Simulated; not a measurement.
Excited configurations of Fm+: one electron is placed in a higher orbital outside [Rn] 5f12. The ground configuration is [Rn] 5f12 7s1. Calculated with a radial shooting solver on a logarithmic mesh with Libxc functionals: scalar-relativistic Kohn-Sham, r2SCAN, spin-polarised, spherical densities, finite nucleus; open shells are filled with parallel spins first (spin-orbit coupling, left out, can overturn this in heavy ions); meta-GGA in the generalised Kohn-Sham scheme; Fermi nuclear charge, rms radius 5.89 fm (estimated from 0.836 A^(1/3) + 0.57 fm). Excitation = E - E(ground); binding = E(ion) - E, where the ion is the core of charge +2; n* = 2/sqrt(2 binding) in atomic units, and the quantum defect is n - n*.

outer orbital  excitation (eV)  binding (eV)  quantum defect  eigenvalue (eV)
6d                       3.438         9.094           3.554           -5.806
6f                       9.123         3.409           2.004           -2.436
7p                       4.472         8.059           4.401           -6.308
7d                       8.025         4.506           3.525           -3.394
7f                      10.266         2.265           2.098           -1.731

The Delta-SCF ionisation energy is 12.532 eV (NIST Atomic Spectra Database: 12.4 eV, semi-empirical). Self-interaction in the functional shifts the binding energies and quantum defects, so they are the method's values and not measured ones. Open shells are spherical and high-spin; term and fine-structure splittings are not resolved. Spin-orbit splitting is averaged out at the scalar-relativistic level.

Cost: 7 timed runs behind this needed 0.33 to 2.1 s of wall time each (median 0.34 s), on one thread (processor not recorded).
